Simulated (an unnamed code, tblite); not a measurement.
Cost and result up the ladder for Al5As4H16⁻, a cluster cut from zinc blende AlAs (hydrogen-capped) (25 atoms). Total charge -1; singlet. Geometry: PBE-D4/def2-SVP.

```xyz
25

Al   -0.913   -2.704   -1.226
Al   -2.824    0.032    1.286
Al    1.198   -1.141    2.146
Al    2.614    0.168   -1.669
Al    0.705    2.904    0.849
As   -1.009   -1.666    1.044
As    0.419   -0.885   -2.397
As   -1.606    2.019    0.272
As    1.964    0.755    0.669
H    -2.357   -2.792   -1.940
H     0.055   -3.992   -1.261
H    -4.109   -0.279    0.362
H    -3.053    0.455    2.824
H     2.194   -2.396    1.960
H     0.925   -0.578    3.633
H     3.677   -1.042   -1.721
H     2.860    1.465   -2.596
H     0.572    3.406    2.375
H     1.114    3.969   -0.292
H    -1.555   -2.823    1.887
H     0.591   -1.321   -3.854
H    -0.553    0.256   -2.697
H    -2.568    3.209    0.317
H    -1.658    1.841   -1.245
H     3.318    1.142    1.273
```

The unnamed code on 2 threads of AMD EPYC 7R13 on a shared host and a share (18 GiB) of an NVIDIA H100 80GB HBM3; xTB runs through tblite on one thread. Times are rough, summed over both states, and most runs start from the orbitals of an earlier one. PBE0-D4/def2-TZVP serves as the yardstick here, not as an exact answer. The other state is a triplet.

The xTB rows come from tblite. Single mean-field runs in def2-TZVP are fitted with def2-universal-jkfit. HOMO above LUMO, or a gap near zero within one spin, warns that the state may not be the lowest or that an electron is smeared out.

xTB has no spin-polarisation term.

| level | functions | vertical triplet (eV) | difference from PBE0-D4/def2-TZVP (eV) | remarks |
| --- | --- | --- | --- | --- |
| GFN2-xTB | 97 | 3.11 | -1.69 | – |
| GFN1-xTB | 113 | 4.34 | -0.46 | – |
| PBE0-D4/def2-TZVP (with forces) | 473 | 4.80 | 0.00 | HOMO above zero (triplet) |
| PBE-D4/def2-TZVP | 473 | 4.18 | -0.62 | HOMO above zero (triplet), gap within one spin near zero (triplet) |

Question: Estimate how long each takes.

Answer: PBE-D4/def2-TZVP 31 s; PBE0-D4/def2-TZVP (with forces) 34 s. On shared hardware such times vary by a factor of up to 3.

Wall times with 25 atoms in the input: PBE-D4/def2-TZVP single point in the unnamed code (2 runs), 15 to 17 s each on one NVIDIA H100 GPU, with 2 threads; PBE0-D4/def2-TZVP single point in the unnamed code (2 runs), 8 to 26 s each on one NVIDIA H100 GPU, with 2 threads. They ran on 2 threads of AMD EPYC 7R13, plus one NVIDIA H100 GPU. The machines and some GPUs were shared, and the unnamed code was a development build.
